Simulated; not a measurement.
Spin states of [silicon monosulfide]+, started from a rough parent molecule geometry. Each multiplicity (2, 4) was relaxed separately, from its own PBE0/def2-TZVP geometry; that of the doublet:

```xyz
2

Si     1.0354    -0.0019    -0.0157
S     -1.0354     0.0019     0.0157
```

Charge 1. Energies are electronic, without zero-point terms. Only these multiplicities were tried. The multiplicity alone is fixed; the spatial state is the one that the search reached.

Task: Which multiplicity is lowest with frozen-core CCSD(T)/def2-TZVP (unrestricted), and by how much?

Result: Doublet < quartet. The doublet lies lowest; the quartet follows 64.8 kcal/mol above it.

```csv
state,ΔE (kcal/mol),<S²> of the reference,point group,bonding,Hessian
doublet,0.0,0.76,C∞v,same bonds,minimum
quartet,64.8,3.79,C∞v,same bonds,minimum
```

- doublet: Bond lengths (Å): Si1–S2 2.079.
- quartet: Bond lengths (Å): Si1–S2 2.175.
